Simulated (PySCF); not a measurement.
**Working out the ionisation energy of Ag²⁺**

Ag²⁺ [Kr] 4d9 (2D) → Ag³⁺ [Kr] 4d8 (3F). Calculation: PySCF 2.14, in x2c-QZVPPall; scalar relativity by spin-free X2C-1e. Frozen: [Kr]. Energies in hartree (1 hartree = 27.21139 eV):

| part | Ag²⁺ (lower) | Ag³⁺ (upper) |
| --- | --- | --- |
| UHF | -5311.920543 | -5310.709736 |
| CCSD correlation | -0.281093 | -0.219517 |
| (T) | -0.008143 | -0.004841 |

What does Hartree-Fock give?

(-5310.709736) − (-5311.920543) = 1.210807 hartree = 32.948 eV.

What do CCSD and CCSD(T) give?

The CCSD correlation energies differ by 0.061576 hartree = 1.676 eV and the triples by 0.003302 hartree = 0.090 eV, so CCSD gives 34.624 eV and CCSD(T) 34.714 eV.

A first-order spin-orbit estimate adds -0.147 eV to CCSD(T) (valence), giving 34.567 eV against 34.8 ± 0.3 eV (semi-empirical (NIST evaluation); NIST Atomic Spectra Database, ionization energies).

What remains against the reference includes basis incompleteness, the frozen core and higher excitations.

Run times: of two of the runs behind this (PySCF), the shorter took 48 s of wall time and the longer 61 s, on 2 threads of Arm Neoverse N1. The hosts were shared, so the times are rough. Work shared with other runs, such as the integrals, isn't counted.
